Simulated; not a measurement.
Reactions of `OC(O)C[SiH3]`.

Isolated molecules relaxed with PBE0-D4/def2-TZVP; ΔE leaves out vibrations. CCSD(T)/CBS is the MP2 limit (def2-TZVPP, def2-QZVPP) plus CCSD(T) − MP2 in def2-TZVPP, frozen cores. This one scheme is used for every species. DFT in def2-TZVPP. Triplets are unrestricted, without spin–orbit coupling. Each species was taken in one conformer, which may not be the lowest.

```tsv
reaction	ωB97X-V (kJ/mol)	PBE-D4 (kJ/mol)	CCSD(T)/CBS(def2) (kJ/mol)
`OC(O)C[SiH3]` + `[O]1[AlH][SiH2]1` → `[SiH3][Al]1[O][SiH2]1` + `CC(O)O`	-21	-35	-23
`OC(O)C[SiH3]` + H–F → `OC(O)F` + `C[SiH3]`	-13	-9	4
`OC(O)C[SiH3]` → `[CH2]` (triplet) + `OC(O)[SiH3]`	490	481	480
`OC(O)C[SiH3]` → `COC[SiH2]O`	-57	-52	-59
`OC(O)C[SiH3]` + `OC1[SiH2]S1` → `[SiH3]OC1[SiH2]S1` + `CC(O)O`	-86	-75	-88
`OC(O)C[SiH3]` + `C=CCCl` → `[SiH3]/C=C\CCl` + `CC(O)O`	-1	-4	-2
```

Largest T1 diagnostic: 0.016, for `[SiH3][Al]1[O][SiH2]1`.

Wall times of runs on species here: PBE0-D4/def2-TZVP vibrational analysis (13 runs), 1.2 s to 3.5 min each. They ran on 2 to 4 threads of various AMD EPYC and Arm Neoverse processors (where recorded). Some shared hosts; development build.
